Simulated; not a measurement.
The numbers below are computed, except where a source is named.
Problem. Code: a radial shooting solver on a logarithmic mesh with Libxc functionals. Model: scalar-relativistic Kohn-Sham, PBE, spin-polarised, spherical densities, finite nucleus; open shells are filled with parallel spins first; Fermi nuclear charge, rms radius of each element as measured or else 0.836 A^(1/3) + 0.57 fm. Response by self-consistent Sternheimer equations with the Hartree and adiabatic LDA kernel, the relativistic mass of each level held fixed and spin-orbit coupling left out. For heavy and open-shell atoms this level of theory can miss by tens of per cent. Estimate the static dipole polarisabilities of Se6+ ([Ar] 3d10) and As5+ ([Ar] 3d10) and the C6 coefficients of the three pairs.

Solution. alpha = 0.3916 and 0.5668 bohr^3; C6 = 0.5733 (Se6+-Se6+), 0.7315 (Se6+-As5+), 0.9419 (As5+-As5+) hartree bohr^6.

Run times: two timed runs behind this needed 1.2 s of wall time each, on one thread (processor not recorded).
